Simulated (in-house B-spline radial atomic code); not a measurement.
A calculation on No XXVII (No26+): its settings, and results tabulated from the run. Method: scalar-relativistic (X2C) HSE06, spin-polarised, spherical fractional occupations, Fermi nucleus of rms radius 5.89892 fm. Calculated with an all-electron radial atomic-structure program (B-spline basis).

Command:
```bash
python run_scf.py task.json out
```
Settings (nuclear radius in fm, mass in u):
```
Z                102
configuration    [Xe] 4f14 5d8
hamiltonian      x2c
method           hse06
spin_polarised   True
nucleus          fermi
rms_radius       5.89892
atomic_mass      259.101
speed_of_light   137.035999084
```

Output (hartree, bohr):
```
 radial grid: 60 intervals, B-splines of order 8, outer radius 5.4307 bohr

 iter        energy (Eh)    residual
    1      -36225.988658    4.62e+00
    2      -36319.126599    2.13e+00
    3      -36341.673498    5.94e-01
    4      -36343.416922    1.60e-01
    5      -36343.523267    6.99e-02
    6      -36343.553052    5.08e-03
    7      -36343.553148    1.12e-04
    8      -36343.553148    1.08e-06
    9      -36343.553148    9.95e-08

 total energy                    -36343.55315
 kinetic                           47616.2712
 electron-nucleus                 -94801.6264
 Hartree                           11406.1592
 exact exchange                     -137.6787
 exchange-correlation               -426.6784

 orbital      occ     eigenvalue          <r>       <r^2>       <1/r>       r_max
 1s up      1.000     -5516.4658     0.010606  0.00016653     179.639    0.005503
 1s down    1.000     -5516.4657     0.010606  0.00016653     179.639    0.005503
 2s up      1.000     -1096.3608     0.047536  0.00275719     43.8216     0.04058
 2s down    1.000     -1096.3282    0.0475355  0.00275713     43.8226     0.04058
 2p up      3.000      -888.2434    0.0458817  0.00260539     28.6108     0.03506
 2p down    3.000      -888.2117    0.0458809  0.00260531     28.6113     0.03506
 3s up      1.000      -305.2559     0.125188   0.0181174     15.1103      0.1167
 3s down    1.000      -305.2421     0.125185   0.0181164     15.1102      0.1167
 3p up      3.000      -248.4157      0.13121   0.0201161     11.1658      0.1212
 3p down    3.000      -248.4001     0.131204   0.0201143     11.1661      0.1212
 3d up      5.000      -202.5354     0.121424   0.0172302     9.86152      0.1002
 3d down    5.000      -202.5072     0.121429   0.0172313     9.86101      0.1002
 4s up      1.000      -100.6446     0.269153   0.0819576     6.32157      0.2586
 4s down    1.000      -100.6127     0.269182   0.0819706      6.3198      0.2586
 4p up      3.000       -81.8989     0.292363   0.0972208     4.98513      0.2795
 4p down    3.000       -81.8702     0.292361   0.0972084     4.98419      0.2795
 4d up      5.000       -64.5107     0.303193    0.105678     4.39268      0.2832
 4d down    5.000       -64.4718     0.303203    0.105668     4.39176      0.2833
 5s up      1.000       -41.3144     0.531167    0.314718     2.90405      0.5183
 5s down    1.000       -41.1711     0.530499    0.314017     2.91114      0.5177
 5p up      3.000       -34.8211     0.586476    0.384437      2.3965       0.572
 5p down    3.000       -34.6451       0.5862    0.384189     2.39907      0.5715
 4f up      7.000       -47.8887     0.290986   0.0978408     4.03439      0.2406
 4f down    7.000       -47.8587     0.290848   0.0977211      4.0355      0.2406
 5d up      5.000       -28.2289     0.643816    0.465828     2.09075      0.6233
 5d down    3.000       -27.9789     0.644773    0.467328     2.08784      0.6234
```

Time taken, with all properties: 1 s on 1 thread of Arm Neoverse V2 (shared host).

Caution: exact exchange at fractional occupations of open shells leaves self-interaction of up to several eV.

One-electron X2C: radii and densities carry no picture-change correction, so inner-shell <1/r> comes out high (for 1s by about 2 % at Z = 33, 5 % at 54, 10 % at 75, 30 % at 118) and <r> low.
